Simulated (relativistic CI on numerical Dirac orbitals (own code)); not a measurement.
**Line list: Electric-dipole lines, Es43+**

These numbers are calculated, not measured: Dirac-Coulomb-Breit CI, orbitals from a KLI potential per configuration, model QED, unscaled Slater integrals (own radial code, finite nucleus).

Configurations in the expansion (outside the closed core [Ar] 3d10): 4s2 4p6 4d10 4f10, 4s2 4p6 4d9 4f11, 4s2 4p6 4d10 4f9 5s, 4s2 4p6 4d8 4f12, 4s2 4p6 4d10 4f8 5s2, 4s2 4p5 4d10 4f11, 4s2 4p4 4d10 4f12, 4s 4p6 4d10 4f11, 4s2 4p5 4d9 4f12, 4p6 4d10 4f12, 4s 4p6 4d9 4f12. Levels of other configurations are missing.

```tsv
λ vac (nm)	Lower	Upper	A (s⁻¹)	gf	Branching (%)
3.3148	4s2 4p6 4d10 4f10 5I_8 [1]	4s2 4p6 4d10 4f9 5s 5M°_9 [193]	5.82e+06	1.82e-05	72.9
3.3176	4s2 4p6 4d10 4f10 5I_8 [1]	4s2 4p6 4d10 4f9 5s 3K°_7 [188]	1.84e+06	4.56e-06	15.8
3.3252	4s2 4p6 4d10 4f10 5I_8 [1]	4s2 4p6 4d10 4f9 5s 3K°_8 [184]	4.87e+06	1.37e-05	39.3
3.3478	4s2 4p6 4d10 4f10 5I_8 [1]	4s2 4p6 4d10 4f9 5s 5I°_7 [170]	1.82e+06	4.59e-06	18.2
3.3582	4s2 4p6 4d10 4f10 5I_8 [1]	4s2 4p6 4d10 4f9 5s 3L°_8 [168]	1.19e+06	3.42e-06	10.4
3.3667	4s2 4p6 4d10 4f10 3G_5 [2]	4s2 4p6 4d10 4f9 5s 5H°_6 [198]	3.92e+06	8.67e-06	42.1
3.3679	4s2 4p6 4d10 4f10 5I_8 [1]	4s2 4p6 4d10 4f9 5s 3L°_9 [166]	1.93e+06	6.23e-06	25.3
3.3775	4s2 4p6 4d10 4f10 3D_2 [3]	4s2 4p6 4d10 4f9 5s 3F°_3 [197]	3.81e+06	4.56e-06	18.1
3.3887	4s2 4p6 4d10 4f10 3G_5 [2]	4s2 4p6 4d10 4f9 5s 5H°_5 [181]	4.15e+06	7.86e-06	17.7
3.4044	4s2 4p6 4d10 4f10 3G_5 [2]	4s2 4p6 4d10 4f9 5s 3G°_4 [172]	2.52e+06	3.94e-06	13.1
3.4118	4s2 4p6 4d10 4f10 3G_5 [2]	4s2 4p6 4d10 4f9 5s 7H°_5 [169]	2.14e+06	4.11e-06	16.2
3.4125	4s2 4p6 4d10 4f10 3H_6 [4]	4s2 4p6 4d10 4f9 5s 5H°_7 [194]	4.04e+06	1.06e-05	27.6
3.4160	4s2 4p6 4d10 4f10 3H_6 [4]	4s2 4p6 4d10 4f9 5s 3K°_7 [188]	1.67e+06	4.37e-06	14.2
3.4203	4s2 4p6 4d10 4f10 3G_5 [2]	4s2 4p6 4d10 4f9 5s 7H°_6 [167]	1.70e+06	3.87e-06	19.3
3.4266	4s2 4p6 4d10 4f10 5I_8 [1]	4s2 4p6 4d10 4f9 5s 3K°_8 [148]	1.48e+06	4.43e-06	16.2
3.4539	4s2 4p6 4d10 4f10 3F_4 [6]	4s2 4p6 4d10 4f9 5s 5H°_5 [181]	8.06e+06	1.59e-05	34.3
3.4685	4s2 4p6 4d10 4f10 3F_4 [5]	4s2 4p6 4d10 4f9 5s 7H°_5 [169]	3.72e+06	7.38e-06	28.1
3.4701	4s2 4p6 4d10 4f10 5I_8 [1]	4s2 4p6 4d10 4f9 5s 3K°_8 [134]	1.49e+06	4.56e-06	43.4
3.4767	4s2 4p6 4d10 4f10 5I_7 [7]	4s2 4p6 4d10 4f9 5s 5H°_7 [194]	3.87e+06	1.05e-05	26.4
3.4768	4s2 4p6 4d10 4f10 1D_2 [8]	4s2 4p6 4d10 4f9 5s 5F°_2 [199]	1.05e+07	9.55e-06	51.1
3.4804	4s2 4p6 4d10 4f10 5I_7 [7]	4s2 4p6 4d10 4f9 5s 3K°_7 [188]	3.24e+06	8.82e-06	27.7
3.4899	4s2 4p6 4d10 4f10 3H_6 [4]	4s2 4p6 4d10 4f9 5s 3I°_7 [164]	2.01e+06	5.50e-06	16.0
3.4903	4s2 4p6 4d10 4f10 5I_8 [1]	4s2 4p6 4d10 4f9 5s 5K°_9 [128]	1.88e+06	6.52e-06	59.5
3.5037	4s2 4p6 4d10 4f10 3H_6 [4]	4s2 4p6 4d10 4f9 5s 3H°_6 [158]	3.47e+06	8.30e-06	26.0
3.5059	4s2 4p6 4d10 4f10 5I_7 [7]	4s2 4p6 4d10 4f9 5s 3I°_6 [175]	3.20e+06	7.65e-06	27.9
3.5137	4s2 4p6 4d10 4f10 5I_7 [7]	4s2 4p6 4d10 4f9 5s 5I°_7 [170]	2.61e+06	7.26e-06	26.1
3.5161	4s2 4p6 4d10 4f10 3H_6 [4]	4s2 4p6 4d10 4f9 5s 3G°_5 [154]	2.68e+06	5.46e-06	20.9
3.5380	4s2 4p6 4d10 4f10 5F_5 [10]	4s2 4p6 4d10 4f9 5s 3G°_4 [192]	4.37e+06	7.37e-06	19.5
3.5647	4s2 4p6 4d10 4f10 5F_5 [10]	4s2 4p6 4d10 4f9 5s 5G°_5 [176]	5.22e+06	1.09e-05	29.0
3.5665	4s2 4p6 4d10 4f10 3G_4 [11]	4s2 4p6 4d10 4f9 5s 5G°_4 [177]	5.90e+06	1.01e-05	36.5
3.6213	4s2 4p6 4d10 4f10 3D_2 [3]	4s2 4p6 4d10 4f9 5s 3F°_3 [120]	6.72e+06	9.25e-06	35.2
3.6244	4s2 4p6 4d10 4f10 3G_5 [2]	4s2 4p6 4d10 4f9 5s 3F°_4 [118]	2.98e+06	5.28e-06	35.2
3.6407	4s2 4p6 4d10 4f10 3D_2 [3]	4s2 4p6 4d10 4f9 5s 3F°_2 [117]	9.81e+06	9.75e-06	62.2
3.6481	4s2 4p6 4d10 4f10 3D_2 [3]	4s2 4p6 4d10 4f9 5s 3D°_3 [116]	3.81e+06	5.32e-06	19.8
3.7023	4s2 4p6 4d10 4f10 3G_5 [2]	4s2 4p6 4d10 4f9 5s 3G°_5 [113]	8.37e+06	1.89e-05	36.5
3.7026	4s2 4p6 4d10 4f10 1L_8 [29]	4s2 4p6 4d10 4f9 5s 3L°_8 [168]	4.88e+06	1.70e-05	42.7
3.7126	4s2 4p6 4d10 4f10 3F_4 [6]	4s2 4p6 4d10 4f9 5s 3D°_3 [116]	7.57e+06	1.09e-05	39.4
3.7283	4s2 4p6 4d10 4f10 3G_5 [2]	4s2 4p6 4d10 4f9 5s 5G°_6 [111]	4.26e+06	1.15e-05	37.8
3.7384	4s2 4p6 4d10 4f10 1D_2 [8]	4s2 4p6 4d10 4f9 5s 3F°_3 [120]	5.55e+06	8.15e-06	29.1
3.7692	4s2 4p6 4d10 4f10 3F_4 [5]	4s2 4p6 4d10 4f9 5s 3G°_5 [113]	6.80e+06	1.59e-05	29.6
3.7802	4s2 4p6 4d10 4f10 3F_4 [6]	4s2 4p6 4d10 4f9 5s 3G°_5 [113]	3.28e+06	7.74e-06	14.3
3.7995	4s2 4p6 4d10 4f10 3F_4 [6]	4s2 4p6 4d10 4f9 5s 3F°_4 [112]	7.44e+06	1.45e-05	69.8
3.8151	4s2 4p6 4d10 4f10 3H_6 [4]	4s2 4p6 4d10 4f9 5s 3I°_7 [109]	1.32e+06	4.33e-06	34.5
3.8216	4s2 4p6 4d10 4f10 3F_4 [6]	4s2 4p6 4d10 4f9 5s 5F°_5 [110]	3.14e+06	7.55e-06	50.4
3.8282	4s2 4p6 4d10 4f10 1D_2 [8]	4s2 4p6 4d10 4f9 5s 3P°_2 [114]	5.90e+06	6.48e-06	53.8
```

Terms are leading LS components. Brackets give the number of a level in order of energy, since labels repeat. The list gives strong lines, with weight on those to low levels, without lines whose two gauges differ by over a factor of 2.5, among the lowest 200 of 2989 levels, so that lines to higher ones, which can be the strongest, are missing. Levels whose partners in the same complex of configurations lie outside the list can be far off, and so can their lines. Rates are taken at the computed energies, electric ones in the length gauge.

At this charge energies of transitions that change n are usually good to better than 1 %, and those within a shell (Δn = 0) to a few per cent.

LS names give the leading component of a level, which can be under half, so a name can repeat, a term be missing and a line seem to break the LS rules.

The calculation behind this took 1.2 s (wall time) on one thread (processor not recorded).
